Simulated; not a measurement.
**Ligand exchange: NaOH + C2H7BS → NaSH + C2H7BO**

Species: NaOH `[OH][Na]`, singlet; C2H7BS `CCBS`, singlet; NaSH `[Na][SH]`, singlet; C2H7BO `CCBO`, singlet. The partners trade OH for SH: Na–OH and B–SH bonds give way to Na–SH and B–OH.

Shapes, held fixed at every level: PBE0-D4/def2-TZVP. Flexible molecules stand in one conformer, not always the lowest. Programs: an electronic-structure code. The zero-point and thermal change to 298 K, harmonic and unscaled (PBE0-D4/def2-TZVP), is +2.9 kJ/mol.

```tsv
level	kind	ΔH(298 K) (kJ/mol)	less CCSD(T)/def2-TZVPP	core time (sum over the molecules)
r2SCAN-D4/def2-TZVPP	meta-GGA	-114.0	+3.2	35 s
BHLYP-D4/def2-TZVPP	global hybrid	-126.5	-9.3	22 s
PBE0-D4/def2-TZVPP	global hybrid	-119.2	-2.0	23 s
r2SCAN0-D4/def2-TZVPP	global hybrid	-120.4	-3.2	37 s
MP2/def2-SVP	perturbation theory	-123.9	-6.7	–
CCSD/def2-TZVPP	coupled cluster or CI	-120.3	-3.1	–
CCSD(T)/def2-TZVPP	coupled cluster or CI	-117.2	0.0	4.3 min
```

The highest level, CCSD(T)/def2-TZVPP, gives ΔH(298 K) = -117.2 kJ/mol; the levels span -126.5 to -114.0. The column of differences is taken from that level and isn't an error. No measured value is set beside it here. Outer-core shells of Na are correlated in most correlated rows, in sets that cover them unevenly. Core time is wall time times threads, on shared x86 and Arm servers, and rough.

Time and hardware: 28 timed runs behind this (inputs of 3 to 11 atoms) needed 0.3 s to 4.3 min of wall time each (median 4.2 s), on 2 threads of AMD EPYC 7R13 (where recorded), plus one NVIDIA H100 GPU for one of the runs. Some hosts and some GPUs were shared, so the times are rough. The program was a development build.
